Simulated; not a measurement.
Relaxation of [HfI3]+ (intended: SMILES [I][Hf+]([I])[I]; positions of Hf1 and I4 exchanged). Method: PBE0/def2-TZVP with def2 ECPs, restricted as run.

Input:
```yaml
crystal:
  periodic: [false, false, false]
  atoms:
    - { symbol: Hf, position_ang: [2.2048, -0.8093, 1.4314] }
    - { symbol: I, position_ang: [-2.1583, -1.6553, -0.2823] }
    - { symbol: I, position_ang: [-0.049, 2.4656, -1.166] }
    - { symbol: I, position_ang: [0.0026, -0.001, 0.0169] }
basis:
  gaussian: { orbitals: def2-TZVP }
hamiltonian:
  xc: pbe0
total_charge: 1
magnetization:
  spin_polarized: false
relax:
  f_tol: 0.004
  max_steps: 150
  escape_saddle: false
```

Output:

```
[...]
mean field: 1.39 GiB planned
mean field -25604.75173933 eV, -940.9572708962 hartree, gradient 2.1e-5 eV, S^2 0.000000; 0 other end points of the search recorded, 0 dependent functions left out
the calculation of the forces begins
reference -25604.75176745 eV, -940.9572719297 hartree; 43, 43 occupied and 147, 147 virtual orbitals, 1647 factors
relax step  13: F+E_penalty+E_count = -25604.75173933 eV  Δ(F+E_penalty+E_count) = -1.015e0 eV  max|allowed force component| = 2.355e0 eV/Å  Δτ_max = 0.1919 Å  (78 SCF iters, accepted)
these checks for a lower state are left out or cut short: starts, cluster_reference, orbital_swaps, neighbouring_geometries, increment
integrals: 0.15 GiB planned
1647 factors; their error is unknown
mean field: 1.38 GiB planned
mean field -25606.02295936 eV, -941.0039873706 hartree, gradient 2.1e-5 eV, S^2 0.000000; 0 other end points of the search recorded, 0 dependent functions left out
the calculation of the forces begins
reference -25606.02298702 eV, -941.0039883871 hartree; 43, 43 occupied and 147, 147 virtual orbitals, 1647 factors
relax step  14: F+E_penalty+E_count = -25606.02295936 eV  Δ(F+E_penalty+E_count) = -1.271e0 eV  max|allowed force component| = 1.660e0 eV/Å  Δτ_max = 0.1915 Å  (63 SCF iters, accepted)
these checks for a lower state are left out or cut short: starts, cluster_reference, orbital_swaps, neighbouring_geometries, increment
integrals: 0.15 GiB planned
1647 factors; their error is unknown
mean field: 1.38 GiB planned
mean field evaluation 256: about -25606.8339 eV, gradient 3.0e-3 eV
mean field -25606.83391785 eV, -941.0337895456 hartree, gradient 2.3e-5 eV, S^2 0.000000; 0 other end points of the search recorded, 0 dependent functions left out
the calculation of the forces begins
reference -25606.83394568 eV, -941.0337905681 hartree; 43, 43 occupied and 147, 147 virtual orbitals, 1647 factors
relax step  15: F+E_penalty+E_count = -25606.83391785 eV  Δ(F+E_penalty+E_count) = -8.110e-1 eV  max|allowed force component| = 8.725e-1 eV/Å  Δτ_max = 0.1948 Å  (47 SCF iters, accepted)
these checks for a lower state are left out or cut short: starts, cluster_reference, orbital_swaps, neighbouring_geometries, increment
integrals: 0.15 GiB planned
1647 factors; their error is unknown
mean field: 1.38 GiB planned
mean field -25607.38107982 eV, -941.0538973772 hartree, gradient 1.8e-5 eV, S^2 0.000000; 0 other end points of the search recorded, 0 dependent functions left out
the calculation of the forces begins
reference -25607.38110806 eV, -941.0538984148 hartree; 43, 43 occupied and 147, 147 virtual orbitals, 1647 factors
relax step  16: F+E_penalty+E_count = -25607.38107982 eV  Δ(F+E_penalty+E_count) = -5.472e-1 eV  max|allowed force component| = 1.183e0 eV/Å  Δτ_max = 0.1963 Å  (46 SCF iters, accepted)
these checks for a lower state are left out or cut short: starts, cluster_reference, orbital_swaps, neighbouring_geometries, increment
integrals: 0.15 GiB planned
1647 factors; their error is unknown
mean field: 1.37 GiB planned
mean field -25607.65042586 eV, -941.0637956616 hartree, gradient 8.5e-6 eV, S^2 0.000000; 0 other end points of the search recorded, 0 dependent functions left out
the calculation of the forces begins
reference -25607.65045437 eV, -941.0637967093 hartree; 43, 43 occupied and 147, 147 virtual orbitals, 1647 factors
relax step  17: F+E_penalty+E_count = -25607.65042586 eV  Δ(F+E_penalty+E_count) = -2.693e-1 eV  max|allowed force component| = 1.603e0 eV/Å  Δτ_max = 0.1999 Å  (44 SCF iters, accepted)
these checks for a lower state are left out or cut short: starts, cluster_reference, orbital_swaps, neighbouring_geometries, increment
integrals: 0.15 GiB planned
1647 factors; their error is unknown
mean field: 1.38 GiB planned
mean field -25607.92156944 eV, -941.0737600043 hartree, gradient 8.3e-6 eV, S^2 0.000000; 0 other end points of the search recorded, 0 dependent functions left out
the calculation of the forces begins
reference -25607.92159835 eV, -941.0737610668 hartree; 43, 43 occupied and 147, 147 virtual orbitals, 1647 factors
relax step  18: F+E_penalty+E_count = -25607.92156944 eV  Δ(F+E_penalty+E_count) = -2.711e-1 eV  max|allowed force component| = 1.171e0 eV/Å  Δτ_max = 0.1998 Å  (39 SCF iters, accepted)
these checks for a lower state are left out or cut short: starts, cluster_reference, orbital_swaps, neighbouring_geometries, increment
integrals: 0.15 GiB planned
1647 factors; their error is unknown
mean field: 1.38 GiB planned
mean field evaluation 288: about -25608.0812 eV, gradient 1.2e0 eV
mean field -25608.08218271 eV, -941.0796624329 hartree, gradient 2.5e-5 eV, S^2 0.000000; 0 other end points of the search recorded, 0 dependent functions left out
the calculation of the forces begins
reference -25608.08221187 eV, -941.0796635046 hartree; 43, 43 occupied and 147, 147 virtual orbitals, 1647 factors
relax step  19: F+E_penalty+E_count = -25608.08218271 eV  Δ(F+E_penalty+E_count) = -1.606e-1 eV  max|allowed force component| = 3.874e-1 eV/Å  Δτ_max = 0.2000 Å  (38 SCF iters, accepted)
these checks for a lower state are left out or cut short: starts, cluster_reference, orbital_swaps, neighbouring_geometries, increment
integrals: 0.15 GiB planned
1647 factors; their error is unknown
mean field: 1.37 GiB planned
mean field -25608.13014266 eV, -941.0814249288 hartree, gradient 6.5e-6 eV, S^2 0.000000; 0 other end points of the search recorded, 0 dependent functions left out
the calculation of the forces begins
reference -25608.13017191 eV, -941.0814260038 hartree; 43, 43 occupied and 147, 147 virtual orbitals, 1647 factors
relax step  20: F+E_penalty+E_count = -25608.13014266 eV  Δ(F+E_penalty+E_count) = -4.796e-2 eV  max|allowed force component| = 1.628e-1 eV/Å  Δτ_max = 0.2000 Å  (44 SCF iters, accepted)
these checks for a lower state are left out or cut short: starts, cluster_reference, orbital_swaps, neighbouring_geometries, increment
integrals: 0.15 GiB planned
1647 factors; their error is unknown
mean field: 1.37 GiB planned
mean field -25608.16477931 eV, -941.0826978019 hartree, gradient 6.6e-6 eV, S^2 0.000000; 0 other end points of the search recorded, 0 dependent functions left out
the calculation of the forces begins
reference -25608.16480863 eV, -941.0826988796 hartree; 43, 43 occupied and 147, 147 virtual orbitals, 1647 factors
relax step  21: F+E_penalty+E_count = -25608.16477931 eV  Δ(F+E_penalty+E_count) = -3.464e-2 eV  max|allowed force component| = 3.134e-1 eV/Å  Δτ_max = 0.2000 Å  (44 SCF iters, accepted)
these checks for a lower state are left out or cut short: starts, cluster_reference, orbital_swaps, neighbouring_geometries, increment
integrals: 0.15 GiB planned
1647 factors; their error is unknown
mean field: 1.38 GiB planned
mean field -25608.20481916 eV, -941.0841692395 hartree, gradient 7.4e-6 eV, S^2 0.000000; 0 other end points of the search recorded, 0 dependent functions left out
the calculation of the forces begins
reference -25608.20484855 eV, -941.0841703195 hartree; 43, 43 occupied and 147, 147 virtual orbitals, 1647 factors
relax step  22: F+E_penalty+E_count = -25608.20481916 eV  Δ(F+E_penalty+E_count) = -4.004e-2 eV  max|allowed force component| = 1.821e-2 eV/Å  Δτ_max = 0.1889 Å  (44 SCF iters, accepted)
these checks for a lower state are left out or cut short: starts, cluster_reference, orbital_swaps, neighbouring_geometries, increment
integrals: 0.15 GiB planned
1647 factors; their error is unknown
mean field: 1.38 GiB planned
mean field evaluation 320: about -25607.3828 eV, gradient 3.4e0 eV
mean field -25608.20490628 eV, -941.0841724410 hartree, gradient 1.0e-5 eV, S^2 0.000000; 0 other end points of the search recorded, 0 dependent functions left out
the calculation of the forces begins
reference -25608.20493567 eV, -941.0841735212 hartree; 43, 43 occupied and 147, 147 virtual orbitals, 1647 factors
relax step  23: F+E_penalty+E_count = -25608.20490628 eV  Δ(F+E_penalty+E_count) = -8.712e-5 eV  max|allowed force component| = 7.139e-4 eV/Å  Δτ_max = 0.0077 Å  (35 SCF iters, accepted)
integrals: 0.15 GiB planned
1647 factors; their error is unknown
mean field: 1.38 GiB planned
mean field -25608.20490628 eV, -941.0841724411 hartree, gradient 6.8e-6 eV, S^2 0.000000; 1 other end points of the search recorded, 0 dependent functions left out
the calculation of the forces begins
reference -25608.20493567 eV, -941.0841735212 hartree; 43, 43 occupied and 147, 147 virtual orbitals, 1647 factors
Total energy: -25608.20493567 eV, -941.0841735212 hartree
Atom 0 at    -0.239665     0.231141     0.506005 Å, force     0.000626    -0.000019     0.000233 eV/Å
Atom 1 at     0.087187    -2.337383     0.867362 Å, force    -0.000417     0.000714    -0.000470 eV/Å
Atom 2 at     2.054126     1.412649     0.085042 Å, force    -0.000684    -0.000229    -0.000063 eV/Å
Atom 3 at    -1.901548     0.693593    -1.458408 Å, force     0.000475    -0.000466     0.000300 eV/Å
Dipole moment:    -0.246513     0.237887     0.520707 e Å
```

Vibrations at the relaxed geometry, end of the output:

```
these checks for a lower state are left out or cut short: stability, starts, cluster_reference, orbital_swaps, neighbouring_geometries, increment
integrals: 0.15 GiB planned
1647 factors; their error is unknown
mean field: 1.38 GiB planned
mean field -25608.20490586 eV, -941.0841724257 hartree, gradient 1.0e-6 eV, S^2 0.000000; 0 other end points of the search recorded, 0 dependent functions left out
the calculation of the forces begins
reference -25608.20493525 eV, -941.0841735056 hartree; 43, 43 occupied and 147, 147 virtual orbitals, 1647 factors
Total energy: -25608.20496133 eV, -941.0841744642 hartree
Atom 0 at    -0.239665     0.231141     0.506004 Å, force     0.000694     0.000287     0.000583 eV/Å
Atom 1 at     0.087187    -2.337383     0.867362 Å, force    -0.000427     0.000701    -0.000655 eV/Å
Atom 2 at     2.054126     1.412649     0.085042 Å, force    -0.000739    -0.000361    -0.000110 eV/Å
Atom 3 at    -1.901548     0.693593    -1.458408 Å, force     0.000472    -0.000626     0.000182 eV/Å
Dipole moment:    -0.246513     0.237888     0.520708 e Å
Vibrations: 44.23 52.90 52.93 201.62 242.65 242.68 cm⁻¹, zero-point energy 0.051888 eV
```

Outcome: the intended bonds are there; minimum. Spin–orbit coupling is left out, which matters for heavy atoms. Bonds are judged by distance (1.2 times the sum of covalent radii, 1.32 for bridging hydrogen, 1.5 where pieces are held stiffly; atoms across a flat four-ring of two O, N, S or halogen bridges, and doubly bridged s-block atoms, are not joined).
